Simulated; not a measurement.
Input (RI-MP2/def2-TZVPPD): A basis named .json is the Basis Set Exchange file of that set.

Input:
```yaml
crystal:
  periodic: [false, false, false]
  atoms:
    - {symbol: C, position_ang: [-0.55605097, 0.18033122, 0.03102555]}
    - {symbol: N, position_ang: [0.60071743, -0.32134114, -0.04481058]}
    - {symbol: H, position_ang: [-1.42101256, -0.48252082, -0.00491200]}
    - {symbol: H, position_ang: [-0.76996694, 1.24934935, 0.13218350]}
    - {symbol: H, position_ang: [1.32226330, 0.40057215, 0.00024922]}
basis:
  gaussian:
    orbitals: def2-TZVPPD.json
    fitting: {mean_field: def2-universal-jkfit, correlation: def2-TZVPPD-RIFIT.json}
magnetization: {spin_polarized: true, initial_magnetization: 2}
correlation: {method: mp2, electrons: outside_noble_gas}
```

End of the output:

```
integrals: 0.04 GiB planned
206 factors; integrals over basis functions are off by at most 9.8e-1 eV
301 factors; integrals over basis functions are off by at most 6.7e-1 eV
mean field: 0.18 GiB planned
mean field evaluation 1: about -2553.6736 eV, gradient 1.8e1 eV
mean field evaluation 2: about -2555.3631 eV, gradient 8.9e0 eV
mean field evaluation 4: about -2556.0216 eV, gradient 1.8e0 eV
mean field evaluation 8: about -2556.1293 eV, gradient 1.9e-3 eV
mean field evaluation 16: about -2556.0004 eV, gradient 9.9e-1 eV
mean field evaluation 32: about -2556.0445 eV, gradient 2.8e-1 eV
mean field -2556.12925801 eV, -93.9360176254 hartree, gradient 1.6e-6 eV, S^2 2.022063; 6 other end points of the search recorded, 0 dependent functions left out
2 core orbitals not correlated
reference -2556.12925801 eV, -93.9360176254 hartree; 7, 5 occupied and 116, 118 virtual orbitals, 301 factors
second order -8.97740295 eV of doubles, -0.00000000 eV of singles
Total energy: -2565.10666097 eV, -94.2659310989 hartree
```
